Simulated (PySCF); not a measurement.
Electric field gradients and quadrupole coupling constants

Species: In(OMe)3, C₃H₉InO₃.
Z-matrix (Å and degrees, PBE0-D3(BJ)/def2-SVP geometry), rows numbered from 1:
```
In
O   1  1.9894
C   2  1.3997  1  122.77
H   3  1.1067  2  113.94  1   -42.45
H   3  1.1046  2  108.59  1  -161.77
H   3  1.1073  2  112.51  1    79.88
O   1  1.9894  2  119.06  3     8.10
C   7  1.3987  1  123.25  2  -177.88
H   8  1.1045  7  108.44  1  -172.43
H   8  1.1074  7  113.05  1    69.05
H   8  1.1070  7  113.67  1   -53.41
O   1  1.9901  2  120.13  3  -175.10
C  12  1.4001  1  122.47  2     7.30
H  13  1.1068 12  113.63  1   -53.73
H  13  1.1044 12  108.37  1  -172.72
H  13  1.1072 12  113.03  1    68.77
```

Field gradients from the PBE0/pcSseg-1 (def2-TZVP on In) density (PySCF, non-relativistic but for the core potentials past Kr), principal values in atomic units, ordered |Vxx| ≤ |Vyy| ≤ |Vzz|:

| atom | Vxx | Vyy | Vzz |
| --- | --- | --- | --- |
| O2 | -0.3349 | -1.3641 | 1.6991 |
| O7 | -0.3309 | -1.3707 | 1.7016 |
| O12 | -0.3148 | -1.3813 | 1.6961 |

Task: Find the asymmetry η = (Vxx − Vyy)/Vzz and the couplings χ = eQV/h (234.96 MHz × Q in barn × V in au), with Q(17O) = −0.0256 b.

Result: 
```tsv
atom	environment	nucleus	η	χzz (MHz)	χxx (MHz)	χyy (MHz)
O2	oxygen bonded to C and In	17O	0.61	-10.22	2.01	8.21
O7	oxygen bonded to C and In	17O	0.61	-10.24	1.99	8.24
O12	oxygen bonded to C and In	17O	0.63	-10.20	1.89	8.31
```

Task: What is Vzz at O2 in SI units (1 au = 9.71736 × 10²¹ V/m²)?

Result: 1.6991 au = 16.510 × 10²¹ V/m².

Were the hydrogens deuterons (Q(2H) = 0.00286 b), χzz would run from 183 kHz (H4, H11, H14, H10 and 1 more) to 188 kHz (H15, H9 and H5).

The structure is a single PBE0-D3(BJ)/def2-SVP conformer in the gas phase; no vibrational or solvent corrections. Atoms past krypton carry effective core potentials; spin–orbit coupling is left out. With so small a basis the couplings can be 20 % off.

The PBE0/pcSseg-1 In:def2-TZVP NMR shielding run behind this (16 atoms in its input) needed 1.8 min of wall time on one thread of Intel Xeon at 2.5 GHz, with a peak memory of 1 GiB. The host was shared, so the time is rough.
